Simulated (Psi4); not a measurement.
Psi4 input (wB97X-D/6-31G*):

```
memory 1500 MB

molecule {
0 2
C    -0.62794851    0.14455976    0.02211786
N     0.49295516   -0.32648534   -0.03155171
H    -1.02369726    1.16622664    0.09804423
H     1.34070217    0.25181215   -0.00988943
symmetry c1
no_reorient
no_com
}

set {
  basis 6-31G*
  reference uks
  scf_type pk
  dft_radial_points 99
  dft_spherical_points 590
  e_convergence 1e-8
  d_convergence 1e-7
  maxiter 150
}

e = energy('wb97x-d')
print_out(f'\nFINAL {e:.10f} DIPOLE {variable("CURRENT DIPOLE")[0]:.6f} {variable("CURRENT DIPOLE")[1]:.6f} {variable("CURRENT DIPOLE")[2]:.6f}\n')
```

Output:

```
   => Loading Basis Set <=

    Name: 6-31G*
    Role: ORBITAL
    Keyword: BASIS
    atoms 1   entry C          line   111 file 6-31gs.gbs
    atoms 2   entry N          line   128 file 6-31gs.gbs
    atoms 3-4 entry H          line    44 file 6-31gs.gbs

   => WB97X-D: Empirical Dispersion <=

    Chai and Head-Gordon Dispersion Correction
    Chai, J.-D.; Head-Gordon, M. (2010), J. Chem. Phys., 132: 6615-6620

        s6 =       1.000000

         ---------------------------------------------------------
                                   SCF
               by Justin Turney, Rob Parrish, Andy Simmonett
                          and Daniel G. A. Smith
                              UKS Reference
         ---------------------------------------------------------

  ==> Geometry <==

    Molecular point group: c1
    Full point group: C1

    Geometry (in Angstrom), charge = 0, multiplicity = 2:

       Center              X                  Y                   Z               Mass
    ------------   -----------------  -----------------  -----------------  -----------------
         C           -0.627948510000     0.144559760000     0.022117860000    12.000000000000
         N            0.492955160000    -0.326485340000    -0.031551710000    14.003074004430
         H           -1.023697260000     1.166226640000     0.098044230000     1.007825032230
         H            1.340702170000     0.251812150000    -0.009889430000     1.007825032230

  Running in c1 symmetry.

  Rotational constants: A =     12.48860  B =      1.31084  C =      1.18632 [cm^-1]
  Rotational constants: A = 374398.70752  B =  39298.11490  C =  35565.08686 [MHz]
  Nuclear repulsion =   28.317938498516192

  Charge       = 0
  Multiplicity = 2
  Electrons    = 15
  Nalpha       = 8
  Nbeta        = 7

  ==> Algorithm <==

  SCF Algorithm Type is PK.
  DIIS enabled.
  MOM disabled.
  Fractional occupation disabled.
  Guess Type is SAD.
  Energy threshold   = 1.00e-08
  Density threshold  = 1.00e-07
  Integral threshold = 1.00e-12

  ==> Primary Basis <==

  Basis Set: 6-31G*
    Blend: 6-31G*
    Number of shells: 16
    Number of basis functions: 34
    Number of Cartesian functions: 34
    Spherical Harmonics?: false
    Max angular momentum: 2

  ==> DFT Potential <==

   => LibXC <=

    Version 7.1.2
    S. Lehtola, C. Steigemann, M. J. T. Oliveira, and M. A. L. Marques,  SoftwareX 7, 1–5 (2018) (10.1016/j.softx.2017.11.002)

   => Composite Functional: WB97X-D <=

    wB97X-D Hyb-GGA Exchange-Correlation Functional

    J.-D. Chai and M. Head-Gordon,  Phys. Chem. Chem. Phys. 10, 6615–6620 (2008) (10.1039/B810189B)

    Deriv               =              1
    GGA                 =           TRUE
    Meta                =          FALSE

    Exchange Hybrid     =           TRUE
    MP2 Hybrid          =          FALSE

   => Exchange-Correlation Functionals <=

    1.0000   wB97X-D range-separated functional

   => Exact (HF) Exchange <=

    0.7780            HF,LR [omega = 0.2000]
    0.2220               HF

   => LibXC Density Thresholds  <==

    XC_HYB_GGA_XC_WB97X_D:  1.00E-14

   => Molecular Quadrature <=

    Radial Scheme          =       TREUTLER
    Pruning Scheme         =           NONE
    Nuclear Scheme         =       TREUTLER

    Blocking Scheme        =         OCTREE
    BS radius alpha        =              1
    Pruning alpha          =              1
    Radial Points          =             99
    Spherical Points       =            590
    Total Points           =         222426
    Total Blocks           =           1681
    Max Points             =            256
    Max Functions          =             34
    Weights Tolerance      =       1.00E-15

  ==> Integral Setup <==

  Using in-core PK algorithm.
   Calculation information:
      Number of atoms:                   4
      Number of AO shells:              16
      Number of primitives:             38
      Number of atomic orbitals:        34
      Number of basis functions:        34

      Integral cutoff                 1.00e-12
      Number of threads:                 1

  Performing in-core PK
  Using 531930 doubles for integral storage.
  We computed 9316 shell quartets total.
  Whereas there are 9316 unique shell quartets.

  Computing range-separated integrals for PK
  We computed 9316 wK shell quartets total.
  Whereas there are 9316 wK unique shell quartets.

  ==> DiskJK: Disk-Based J/K Matrices <==

    J tasked:                  Yes
    K tasked:                  Yes
    wK tasked:                 Yes
    Omega:               2.000E-01
    Schwarz Cutoff:          1E-12


  Cached 100.0% of DFT collocation blocks in 0.211 [GiB].

  Minimum eigenvalue in the overlap matrix is 7.4270583489E-03.
  Reciprocal condition number of the overlap matrix is 1.2887287701E-03.
    Using symmetric orthogonalization.

  ==> Pre-Iterations <==

  SCF Guess: Superposition of Atomic Densities via on-the-fly atomic UHF (no occupation information).

   -------------------------
    Irrep   Nso     Nmo
   -------------------------
     A         34      34
   -------------------------
    Total      34      34
   -------------------------

  ==> Iterations <==

                        Total Energy        Delta E     RMS |[F,P]|

   @UKS iter SAD:   -93.33458612240311   -9.33346e+01   0.00000e+00
   @UKS iter   1:   -93.83424007690176   -4.99654e-01   1.24983e-02 ADIIS/DIIS
   @UKS iter   2:   -93.83585185812389   -1.61178e-03   1.29041e-02 ADIIS/DIIS
   @UKS iter   3:   -93.91465337655053   -7.88015e-02   2.54857e-03 ADIIS/DIIS
   @UKS iter   4:   -93.91817935781783   -3.52598e-03   3.42534e-04 ADIIS/DIIS
   @UKS iter   5:   -93.91839444027963   -2.15082e-04   1.25801e-04 ADIIS/DIIS
   @UKS iter   6:   -93.91845363795063   -5.91977e-05   6.99697e-05 DIIS
   @UKS iter   7:   -93.91847878036494   -2.51424e-05   2.65725e-05 DIIS
   @UKS iter   8:   -93.91848242815600   -3.64779e-06   1.02137e-05 DIIS
   @UKS iter   9:   -93.91848292440555   -4.96250e-07   4.00012e-06 DIIS
   @UKS iter  10:   -93.91848300416881   -7.97633e-08   1.33150e-06 DIIS
   @UKS iter  11:   -93.91848301117284   -7.00403e-09   3.09211e-07 DIIS
   @UKS iter  12:   -93.91848301147806   -3.05221e-10   6.95957e-08 DIIS
  Energy and wave function converged.

  ==> Post-Iterations <==

   Electrons on quadrature grid:
      Nalpha   =    7.9999999872 ; deviation = -1.275e-08
      Nbeta    =    6.9999999929 ; deviation = -7.132e-09
      Ntotal   =   14.9999999801 ; deviation = -1.988e-08

   @Spin Contamination Metric:   4.933737360E-03
   @S^2 Expected:                7.500000000E-01
   @S^2 Observed:                7.549337374E-01
   @S   Expected:                5.000000000E-01
   @S   Observed:                5.000000000E-01

    Orbital Energies [Eh]
    ---------------------

    Alpha Occupied:

       1A    -14.467976     2A    -10.352932     3A     -1.023237
       4A     -0.705060     5A     -0.616915     6A     -0.447316
       7A     -0.434397     8A     -0.278896

    Alpha Virtual:

       9A      0.077041    10A      0.179671    11A      0.237117
      12A      0.411829    13A      0.627213    14A      0.627644
      15A      0.699753    16A      0.724933    17A      0.816741
      18A      0.841868    19A      0.956800    20A      1.008169
      21A      1.087550    22A      1.321505    23A      1.565022
      24A      1.593654    25A      1.594067    26A      1.964385
      27A      1.985556    28A      2.216655    29A      2.332339
      30A      2.576675    31A      2.811864    32A      2.888443
      33A      3.809896    34A      4.130376

    Beta Occupied:

       1A    -14.464935     2A    -10.342242     3A     -1.013147
       4A     -0.676838     5A     -0.597540     6A     -0.425651
       7A     -0.400090

    Beta Virtual:

       8A      0.018567     9A      0.095971    10A      0.190576
      11A      0.246426    12A      0.425068    13A      0.639136
      14A      0.664734    15A      0.713452    16A      0.738388
      17A      0.834856    18A      0.843127    19A      0.972734
      20A      1.026415    21A      1.096686    22A      1.328907
      23A      1.574168    24A      1.630071    25A      1.636340
      26A      1.999016    27A      2.012139    28A      2.246503
      29A      2.358674    30A      2.593029    31A      2.843154
      32A      2.902171    33A      3.817620    34A      4.169373

    Final Occupation by Irrep:
              A
    DOCC [     7 ]
    SOCC [     1 ]
    NA   [     8 ]
    NB   [     7 ]

  @UKS Final Energy:   -93.91848301147806

   => Energetics <=

    Nuclear Repulsion Energy =             28.3179384985161917
    One-Electron Energy =                -182.1581127718871471
    Two-Electron Energy =                  68.8553186804821138
    DFT Exchange-Correlation Energy =      -8.9333720711257740
    Empirical Dispersion Energy =          -0.0002553474634332
    VV10 Nonlocal Energy =                  0.0000000000000000
    Total Energy =                        -93.9184830114780596

  UHF NO Occupations:
  HONO-2 :    6  A 1.9989783
  HONO-1 :    7  A 1.9987678
  HONO-0 :    8  A 1.0000000
  LUNO+0 :    9  A 0.0012322
  LUNO+1 :   10  A 0.0010217
  LUNO+2 :   11  A 0.0001113
  LUNO+3 :   12  A 0.0000607

Computation Completed

Properties will be evaluated at   0.000000,   0.000000,   0.000000 [a0]

Properties computed using the SCF density matrix

 Multipole Moments:

 ------------------------------------------------------------------------------------
     Multipole            Electronic (a.u.)      Nuclear  (a.u.)        Total (a.u.)
 ------------------------------------------------------------------------------------

 L = 1.  Multiply by 2.5417464519 to convert [e a0] to [Debye]
 Dipole X            :          0.2179098           -0.0000001            0.2179097
 Dipole Y            :          0.8733599           -0.0000001            0.8733598
 Dipole Z            :          0.0538431           -0.0000000            0.0538431
 Magnitude           :                                                    0.9017434

 ------------------------------------------------------------------------------------

FINAL -93.9184830115 DIPOLE 0.217910 0.873360 0.053843

*** Psi4 exiting successfully. Buy a developer a beer!
```

The geometry given is a B3LYP-D3(BJ)/def2-TZVP minimum.
